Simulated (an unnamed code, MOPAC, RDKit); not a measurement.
Species: C$_{4}$H$_{12}$Si (charge 0, singlet). SMILES: CC([SiH3])(C)C

Atoms: C1, C2, C3, C4, Si5, H6, H7, H8, H9, H10, H11, H12, H13, H14, H15, H16, H17. Bonds: C1-C2, C1-H6, C1-H7, C1-H8, C2-C3, C2-C4, C2-Si5, C3-H9, C3-H10, C3-H11, C4-H12, C4-H13, C4-H14, Si5-H15, Si5-H16, Si5-H17.

Bond lengths (Å) and angles (degrees) optimised at MMFF94 with RDKit; AM1 with MOPAC; HF/STO-3G with the unnamed code; B3LYP/6-31G* with the unnamed code, each started from the B3LYP-D3(BJ)/def2-TZVP structure (unnamed code) of the last column. A row stands for all coordinates that are equal there; 10 of 13 kinds are shown. 6-31G* holds six Cartesian d functions. No wavenumbers were computed at MMFF94, HF/STO-3G, so these may be saddle points.

| coordinate | MMFF94 | AM1 | HF/STO-3G | B3LYP/6-31G* | B3LYP-D3(BJ)/def2-TZVP |
|---|---|---|---|---|---|
| C1-C2 | 1.545 | 1.509 | 1.551 | 1.543 | 1.536 |
| C1-H6 | 1.097 | 1.118 | 1.086 | 1.097 | 1.092 |
| C1-H8 | 1.096 | 1.118 | 1.087 | 1.100 | 1.095 |
| C2-Si5 | 1.961 | 1.820 | 1.886 | 1.911 | 1.897 |
| Si5-H15 | 1.485 | 1.464 | 1.423 | 1.491 | 1.485 |
| C1-C2-C3 | 108.8 | 110.8 | 108.8 | 109.5 | 109.6 |
| C1-C2-Si5 | 110.2 | 108.2 | 110.1 | 109.4 | 109.3 |
| C2-C1-H6 | 111.5 | 110.5 | 111.1 | 111.9 | 111.7 |
| C2-C1-H8 | 111.0 | 110.7 | 110.7 | 110.3 | 110.2 |
| C2-Si5-H15 | 109.0 | 110.9 | 110.0 | 110.7 | 110.4 |

Mean signed difference of all 16 bond lengths from B3LYP-D3(BJ)/def2-TZVP: MMFF94 0.008 Å, AM1 0.000 Å, HF/STO-3G -0.013 Å, B3LYP/6-31G* 0.006 Å.
